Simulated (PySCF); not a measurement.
Species: [Zr(CO)6]2-, C6O6Zr (charge -2 and singlet state).
Structure used (PBE0-D3(BJ)/def2-SVP), in Å, numbered top down from 1:
```xyz
13
C6O6Zr angstrom
Zr     0.008   -0.004    0.001
C     -0.009   -0.005    2.227
O     -0.029   -0.005    3.399
C     -0.011   -0.001   -2.227
O     -0.025    0.005   -3.398
C      2.236   -0.004    0.005
O      3.408   -0.009    0.009
C     -2.220   -0.006    0.010
O     -3.391   -0.006    0.017
C      0.012    2.224    0.000
O      0.014    3.396    0.000
C      0.017   -2.233   -0.006
O      0.022   -3.404   -0.013
```

Method used: PySCF 2.14.0, PBE0-D3(BJ)/def2-SVP geometry optimisation, gas phase, def2 core potentials past Kr.

Problem. Which atoms are bound to Zr1, and at what distances?

Solution. 6 atoms: C2 2.227 Å, C8 2.227 Å, C4 2.228 Å, C10 2.228 Å, C12 2.228 Å, C6 2.229 Å. The nearest atom not counted as bound is O3, at 3.40 Å (others tie with it).

Problem. List the angles at Zr1.

Solution. 
| angle | degrees | distance of the outer atoms (Å) |
| --- | --- | --- |
| C6–Zr1–C8 | 179.7 | 4.46 |
| C10–Zr1–C12 | 179.6 | 4.46 |
| C2–Zr1–C4 | 179.1 | 4.45 |
| C4–Zr1–C6 | 90.6 | 3.17 |
| C2–Zr1–C6 | 90.3 | 3.16 |
| C8–Zr1–C12 | 90.2 | 3.16 |
| C8–Zr1–C10 | 90.2 | 3.16 |
| C2–Zr1–C12 | 90.2 | 3.15 |
| C2–Zr1–C10 | 90.1 | 3.15 |
| C4–Zr1–C12 | 89.9 | 3.15 |
| C6–Zr1–C10 | 89.9 | 3.15 |
| C4–Zr1–C10 | 89.9 | 3.15 |
| C4–Zr1–C8 | 89.7 | 3.14 |
| C6–Zr1–C12 | 89.7 | 3.14 |
| C2–Zr1–C8 | 89.3 | 3.13 |

Problem. What is the shape at Zr1?

Solution. Octahedral: the three widest angles are 179.7°, 179.6° and 179.1°, the others run from 89.3° to 90.6°.

Problem. What are the other bond lengths?

Solution. C2–O3 and 5 like bonds 1.171 Å.

Problem. Give some angles away from the centre.

Solution. Zr1–C2–O3 179.5°.

Charge -2, singlet. Whether so highly charged an anion holds all its electrons in the gas phase wasn't checked; a finite basis holds them in any case. No counter-ion or solvent screens the charge of this multiply charged ion. The geometry's basis has no diffuse functions, a weakness for an anion. Whether it is a minimum is left open (no frequencies).

The run took 22 min wall on an AMD EPYC with one thread, shared host, and the process peaked at 1.2 GiB of memory. These figures are those of the optimisation.
